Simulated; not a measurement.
Reactions of `BBBr`.

Isolated molecules relaxed with PBE0-D4/def2-TZVP; ΔE leaves out vibrations. CBS: MP2 limit from def2 TZ/QZ plus the TZ coupled-cluster correction, frozen cores. This one scheme is used for every species. For Br, Ge, Se outer-core shells are correlated without core-valence functions, which leaves a few kJ/mol of doubt a bond. Scalar relativity is left out up to krypton. Each species was taken in one conformer, which may not be the lowest. Close contacts that the SMILES don't draw, and that count in the energies: Cl···B 2.13 Å in `BC(C)Cl`.

| reaction | HF/CBS(def2) (kcal/mol) |
| --- | --- |
| `BBBr` + `N[SiH2]F` → `BN[SiH2]F` + `BBr` | -33.5 |
| `BBBr` + `COC(F)F` → `BCOC(F)F` + `BBr` | -0.7 |
| `BBBr` + `C=CC(C)Cl` → `C=CBBr` + `BC(C)Cl` | -13.4 |
| `BBBr` + `CC(C)=O` → `BBC(C)=O` + `CBr` | 32.6 |
| `BBBr` + `Cl[SiH2]B1CN1` → `BB1CN1` + `Cl[SiH2]BBr` | 2.4 |
| `BBBr` + `F[SiH3]` → `BB[SiH2]F` + HBr | 24.4 |
| `BBBr` + `C#CC[SiH3]` → `BC([SiH3])C#C` + `BBr` | -4.3 |
| `BBBr` + `NC[SiH3]` → `BBr` + `B[SiH2]CN` | 5.0 |
| `BBBr` + `FB[SeH]` → `BBB[SeH]` + `FBr` | 112.6 |
| `BBBr` + `F[SiH2][GeH3]` → `BB[SiH2]F` + `[GeH3][Br]` | 1.3 |

(1) Give the CCSD(T)/CBS values in the same order. (Best estimate.)

Largest T1 diagnostic: 0.019, for `BBC(C)=O`.

## Answers

(1) Computed: -32.9, -0.7, -17.5, 31.0, 1.8, 22.3, -6.4, 4.6, 107.2, 5.8 kcal/mol.

Wall times of runs on species here: PBE0-D4/def2-TZVP vibrational analysis (26 runs), 3.5 s to 4.3 min each. They ran on 2 to 4 threads of various AMD EPYC, Arm Neoverse and Intel Xeon processors (where recorded), plus one NVIDIA H100 GPU for one of the runs. Some shared hosts and GPUs; development build.
